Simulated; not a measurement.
The numbers below are computed, except where a source is named.
All-electron atom: Ds in [Rn] 5f14 6d9 7s1 (a chosen configuration; the ground configuration is not known). Level of theory: scalar-relativistic Kohn-Sham, LDA (Slater exchange, Perdew-Wang correlation), spin-polarised, spherical densities, finite nucleus; open shells are filled with parallel spins first (spin-orbit coupling, left out, can overturn this in heavy ions); Fermi nuclear charge, rms radius 6.05 fm (estimated from 0.836 A^(1/3) + 0.57 fm); hard spherical wall at 5 bohr (a radial shooting solver on a logarithmic mesh with Libxc functionals).

Unscreened Slater integrals over Kohn-Sham orbitals (hartree). They are taken over the spin-up orbitals. Empty in this configuration: 7p.

| integral | value |
|---|---|
| F0(6d,6d) | 0.47972 |
| F2(6d,6d) | 0.25111 |
| F4(6d,6d) | 0.16613 |
| F0(6d,7s) | 0.40562 |
| G2(6d,7s) | 0.15482 |
| F0(6d,6p) | 0.56318 |
| F2(6d,6p) | 0.26518 |
| G1(6d,6p) | 0.29015 |
| G3(6d,6p) | 0.18151 |
| F0(6d,5f) | 0.60856 |
| F2(6d,5f) | 0.17022 |
| F4(6d,5f) | 0.082699 |
| G1(6d,5f) | 0.058031 |
| G3(6d,5f) | 0.051168 |
| G5(6d,5f) | 0.040977 |
| F0(6d,7p) | 0.35002 |
| F2(6d,7p) | 0.14606 |
| G1(6d,7p) | 0.088567 |
| G3(6d,7p) | 0.069038 |
| F0(7s,7s) | 0.36777 |
| F0(7s,6p) | 0.44249 |
| G1(7s,6p) | 0.050137 |
| F0(7s,5f) | 0.46348 |
| G3(7s,5f) | 0.018819 |
| F0(7s,7p) | 0.32976 |
| G1(7s,7p) | 0.19478 |
| F0(6p,6p) | 0.73004 |
| F2(6p,6p) | 0.39907 |
| F0(6p,5f) | 0.85691 |
| F2(6p,5f) | 0.34684 |
| G2(6p,5f) | 0.17144 |
| G4(6p,5f) | 0.13564 |
| F0(6p,7p) | 0.37116 |
| F2(6p,7p) | 0.098046 |
| G0(6p,7p) | 0.016942 |
| G2(6p,7p) | 0.023554 |
| F0(5f,5f) | 1.1994 |
| F2(5f,5f) | 0.60982 |
| F4(5f,5f) | 0.40594 |
| F6(5f,5f) | 0.30142 |
| F0(5f,7p) | 0.38554 |
| F2(5f,7p) | 0.058967 |
| G2(5f,7p) | 0.014199 |
| G4(5f,7p) | 0.012805 |
| F0(7p,7p) | 0.30731 |
| F2(7p,7p) | 0.18250 |

Derived for the open shells (J is the average intra-shell exchange parameter used in DFT+U). 6d: Racah B = F2/49 - 5 F4/441 = 0.003241 hartree, C = 35 F4/441 = 0.01318 hartree, C/B = 4.07, F4/F2 = 0.662, J = (F2 + F4)/14 = 0.02980 hartree.

The calculation behind this took 0.33 s of wall time on one thread (processor not recorded).
